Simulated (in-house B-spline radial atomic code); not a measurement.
Spin-orbit splittings of orbital energies (j = l + 1/2 less j = l - 1/2) and ratios of mean radii (lower j over upper j) along the 37-electron series, configuration [Kr] 4d1. Computed with an all-electron radial atomic-structure program (B-spline basis): Dirac-Hartree-Fock, average of the configuration, finite nuclei.

For ions that NIST doesn't list, the configuration is carried over from the isoelectronic series.

```tsv
ion	Z	splitting of 3p (eV)	radius ratio of 3p	splitting of 4p (eV)	radius ratio of 4p	splitting of 4d (eV)	radius ratio of 4d
Bh70+	107	2096.5	0.83636	716.59	0.88202	132.43	0.969
Hs71+	108	2210.9	0.83214	756.92	0.87891	138.71	0.96837
Mt72+	109	2331.19	0.82781	799.35	0.87572	145.21	0.96773
Ds73+	110	2457.89	0.82337	844.04	0.87244	151.94	0.96708
Rg74+	111	2591.44	0.8188	891.15	0.86906	158.9	0.96642
Cn75+	112	2732.09	0.81411	940.77	0.86558	166.11	0.96575
Fl77+	114	3036.68	0.80435	1048.19	0.85833	181.28	0.96439
Mc78+	115	3201.67	0.79925	1106.36	0.85453	189.25	0.9637
Lv79+	116	3375.7	0.79402	1167.69	0.85063	197.49	0.963
Ts80+	117	3559.52	0.78863	1232.44	0.84661	206	0.96229
Og81+	118	3753.73	0.78309	1300.81	0.84246	214.79	0.96158
```

(1) With what power of Z does the column «splitting of 4d (eV)» change over this range?

Results:

(1) A fit of the logarithm of its size against log Z from Z = 107 to 118 has slope 4.94. An unscreened hydrogenic electron would give 4 at low Z; screening makes the apparent power larger near the neutral end, and relativity raises it again at high Z.

Time and hardware: 11 timed runs behind this took 0.45 to 1.1 s of wall time each (median 0.65 s), on one thread (processor not recorded).
